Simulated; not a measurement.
A nudged elastic band was laid between two geometries of CH5BrFNSi (10 atoms, charge 0, multiplicity 1).

All numbers below come from RKS PBE0-D4/def2-SVP.

- movable images: 7
- climbing image: yes
- spring: 50.0 eV/Å²
- optimiser: quadratic models (default)
- start path: through a guess of the saddle point
- force threshold: 0.05 eV/Å
- iteration limit: 60
- end points: relaxed

Initial state:

```xyz
10
Properties=species:S:1:pos:R:3
C -1.146 0.159 -0.823
N -0.067 -0.609 -0.243
Si 1.100 -0.090 0.873
F 0.517 0.153 2.368
Br 1.897 1.890 0.271
H -1.213 -0.001 -1.912
H -2.128 -0.079 -0.379
H -0.963 1.232 -0.668
H -0.086 -1.601 -0.454
H 2.172 -1.105 0.970
```

Final state:

```xyz
10
Properties=species:S:1:pos:R:3
C -0.988 -0.046 -0.441
N 0.229 -0.768 -0.042
Si 1.522 0.231 1.246
F 0.241 1.095 1.848
Br 2.134 1.626 -0.541
H -0.685 0.883 -0.943
H -1.613 -0.647 -1.117
H -1.552 0.222 0.460
H 0.802 -0.986 -0.862
H -0.007 -1.661 0.395
```

Question: What changes between the two ends?

Answer: Bonds broken: Si3–H10. Bonds formed: N2–H10.

Question: What energy profile does the band end with?

Answer: The run converged. The highest image is number 5 of 0 to 8, 2.85 eV above the first end and 1.94 eV above the last; the last end lies 0.91 eV above the first. Neighbouring images differ by up to 2.1 eV, so the band resolves the path poorly. Another band between the same ends (7 images) ends at a top of the same energy, where a vibrational analysis finds 1 clearly imaginary mode. The orbitals stay closed-shell, which can raise the energy where a bond breaks towards radicals; this wasn't checked here.

```csv
image,path coordinate (Å),energy (eV),Si3–H10 (Å),N2–H10 (Å)
0,0.00,0.00,1.48,2.59
1,0.85,0.01,1.48,2.59
2,1.69,0.02,1.48,2.60
3,2.54,0.05,1.48,2.62
4,3.39,0.77,1.47,2.20
5,4.23,2.85,1.62,1.45
6,4.85,1.38,2.11,1.04
7,5.48,0.97,2.50,1.02
8,6.10,0.91,2.58,1.02
```

Question: What is the geometry of the highest image?

Answer: 
```xyz
10
Properties=species:S:1:pos:R:3
C -1.180 -0.038 -0.546
N 0.144 -0.557 -0.255
Si 1.348 0.076 1.006
F 0.314 1.048 1.822
Br 2.807 1.498 0.022
H -1.137 0.759 -1.309
H -1.855 -0.830 -0.902
H -1.596 0.403 0.370
H 0.590 -1.040 -1.036
H 0.646 -1.371 0.831
```

The run took 2 min on 2 threads of AMD EPYC 9R45 96-Core Processor (Zen 5), with other jobs on the host, peak memory 0.35 GiB.
